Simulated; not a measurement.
Values are calculated unless marked as measured or tabulated.
All-electron atom: Og in [Rn] 5f14 6d10 7s2 7p6 (a chosen configuration; the ground configuration is not known). Level of theory: scalar-relativistic Kohn-Sham, TASK exchange with Perdew-Wang LDA correlation, spin-polarised, spherical densities, finite nucleus; meta-GGA in the generalised Kohn-Sham scheme; Fermi nuclear charge, rms radius 6.14 fm (estimated from 0.836 A^(1/3) + 0.57 fm) (a radial shooting solver on a logarithmic mesh with Libxc functionals).

Radial electron density D(r) = 4 pi r^2 rho(r):

r (bohr)   D(r) (e/bohr)
0.0008021          79.31
0.001096           103.0
0.001497           129.7
0.002062           157.6
0.002817           180.8
0.003848           194.0
0.005299           191.7
0.007239           175.2
0.00989            158.6
0.01362            165.9
0.01861            207.3
0.02542            249.1
0.03501            237.4
0.04782            199.9
0.06534            224.8
0.08998            250.0
0.1229             188.8
0.1679             188.6
0.2313             179.4
0.3159             95.17
0.4316             88.54
0.5944             67.04
0.812              37.25
1.109              22.72
1.528              11.34
2.087              5.829
2.851              2.787
3.927             0.8089
5.364             0.1096
7.329           0.005983

D(r) has 5 maxima, at r = 0.00434, 0.0282, 0.0837, 0.195, 0.446 bohr, and minima at 0.0110, 0.0506, 0.142, 0.365 bohr, inside which lie 1.76, 10.38, 30.18, 62.70 electrons.

Timing: the calculation behind this took 0.3 s of wall time on one thread (processor not recorded).
